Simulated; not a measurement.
Reactions of C$_{2}$H$_{8}$Si$_{2}$ (`C=C[SiH2][SiH3]`).

Program: an electronic-structure code. Geometries: PBE0-D4/def2-TZVP. ΔE: electronic, gas phase. CCSD(T)/CBS adds triple-zeta CCSD(T) − MP2 to the extrapolated MP2 energy (def2 sets, frozen cores). This one scheme is used for every species. Each species was taken in one conformer, which may not be the lowest.

Problem. Order these by ΔE at CCSD(T)/CBS, lowest first. (An estimate is asked.)
A. `C=C[SiH2][SiH3]` + `O[Si]O[SiH3]` → `C=C[SiH2][SiH2]O` + `[SiH]O[SiH3]`
B. `C=C[SiH2][SiH3]` + `CC(C)CCl` → `[SiH3][SiH2]CCl` + `C=CC(C)C`
C. `C=C[SiH2][SiH3]` + `BN` → `BN[SiH2][SiH3]` + `C=C`
D. `C=C[SiH2][SiH3]` + `OC1=CC1` → `[SiH3]OC1=CC1` + `C=C[SiH3]`
E. `C=C[SiH2][SiH3]` + `O[SiH2]F` → `F[SiH2]O[SiH2][SiH3]` + `C=C`
F. `C=C[SiH2][SiH3]` + `N[SiH2]CS[SiH3]` → `N[SiH2][SiH2][SiH3]` + `C=CCS[SiH3]`
G. `C=C[SiH2][SiH3]` + H–F → `F[SiH2][SiH3]` + `C=C`
H. `C=C[SiH2][SiH3]` + `N[SiH](Cl)Cl` → `C=C[SiH2]N[SiH](Cl)Cl` + SiH₄

Solution. G (-1.22 eV), E (-1.00 eV), D (-0.84 eV), H (-0.66 eV), C (-0.35 eV), B (+0.13 eV), F (+0.24 eV), A (+0.96 eV).

Largest T1 diagnostic: 0.014, for `[SiH]O[SiH3]`.

Wall times of runs on species here: PBE0-D4/def2-TZVP vibrational analysis (15 runs), 1.2 s to 5 min each. They ran on 2 to 4 threads of various AMD EPYC, Arm Neoverse and Intel Xeon processors (where recorded). Some shared hosts; development build.
